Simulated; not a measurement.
Program: an electronic-structure code. Geometries: PBE0-D4/def2-TZVP. ΔE: electronic, gas phase. CCSD(T)/CBS is the MP2 limit (def2-TZVPP, def2-QZVPP) plus CCSD(T) − MP2 in def2-TZVPP, frozen cores. This one scheme is used for every species. Functionals use def2-TZVPP. Each species was taken in one conformer, which may not be the lowest.

`CBC[SiH2]F` + `CNC[SiH3]` → `CBNC[SiH3]` + `CC[SiH2]F`  (redistribution)

`CBC[SiH2]F`:

Z-matrix (Å, degrees):
```
C
B 1 1.557
H 1 1.099 2 108.3
H 1 1.096 2 110.8 3 -114.2
H 1 1.092 2 115.4 3 121.3
C 2 1.549 1 123.6 3 -114.0
H 2 1.204 1 118.4 3 62.1
Si 6 1.865 2 109.8 1 95.2
H 6 1.095 2 114.4 1 -24.6
H 6 1.098 2 112.9 1 -151.0
F 8 1.604 6 109.7 2 -56.2
H 8 1.484 6 110.8 2 -174.3
H 8 1.483 6 111.4 2 62.6
```

`CNC[SiH3]`:

```xyz
13

C     1.313    1.201    0.978
N     0.683    0.507   -0.123
C    -0.396   -0.368    0.290
Si   -1.156   -1.244   -1.193
H     2.072    1.888    0.598
H     0.608    1.772    1.605
H     1.816    0.476    1.625
H     0.347    1.175   -0.804
H    -1.186    0.144    0.871
H     0.011   -1.140    0.954
H    -2.371   -1.995   -0.774
H    -0.188   -2.185   -1.812
H    -1.554   -0.232   -2.213
```

`CBNC[SiH3]`:

Cartesian coordinates in Å:
```
C -0.282 -2.213 -1.463
B -0.489 -0.701 -1.102
N 0.422 -0.007 -0.312
C 0.329 1.375 0.121
Si 0.117 1.519 1.993
H -1.135 -2.808 -1.118
H 0.626 -2.656 -1.045
H -0.252 -2.347 -2.550
H -1.444 -0.086 -1.497
H 1.229 -0.495 0.049
H 1.207 1.949 -0.200
H -0.535 1.830 -0.370
H -1.170 0.901 2.408
H 1.231 0.795 2.667
H 0.145 2.945 2.419
```

`CC[SiH2]F`:

Z-matrix (Å, degrees):
```
C
C 1 1.527
H 1 1.092 2 111.3
H 1 1.093 2 111.5 3 120.1
H 1 1.093 2 111.4 3 -119.8
Si 2 1.859 1 114.0 3 60.3
H 2 1.097 1 110.7 3 -178.9
H 2 1.096 1 110.7 3 -61.9
F 6 1.606 2 109.3 1 -59.8
H 6 1.486 2 111.3 1 58.2
H 6 1.486 2 111.7 1 -178.5
```

| level | ΔE (kJ/mol) |
| --- | --- |
| r2SCAN-D4 | -140.6 |
| HF/def2-TZVPP | -139.4 |
| CCSD/def2-TZVPP | -143.0 |
| MP2/CBS(def2) | -144.2 |

(1) What does CCSD(T)/CBS give? (Best estimate.)

Largest T1 diagnostic among the species: 0.012.

## Answers

(1) Computed: -143.1 kJ/mol. The listed levels differ from it by 2.5, 3.7, 0.1, -1.1 kJ/mol.

In def2-TZVPP, CCSD(T) changes the Hartree–Fock value by −4.3 kJ/mol (the triples alone add −0.7 kJ/mol) and MP2 changes it by −5.5 kJ/mol.

CCSD(T)/CBS has its own doubt, a few kJ/mol and more with outer-core shells, so smaller differences from it don't rank the levels.

Wall-clock times of runs on species here (11 to 15 atoms): PBE0-D4/def2-TZVPP single point (4 runs), 2.2 to 3.7 s each on 2 to 4 threads; PBE0-D4/def2-TZVP relaxation (4 runs), 20 to 80 s each on 2 to 4 threads, plus one NVIDIA H100 GPU for one of the runs; CCSD(T)/def2-QZVPP single point, 43 s on one NVIDIA H100 GPU, with 2 threads; CCSD(T)/def2-TZVPP single point (4 runs), 7.5 s to 4.2 min each on 2 to 4 threads, plus one NVIDIA H100 GPU for one of the runs. They ran on various AMD EPYC, Arm Neoverse and Intel Xeon processors. The hosts and some GPUs were shared with other jobs. The program was a development build.
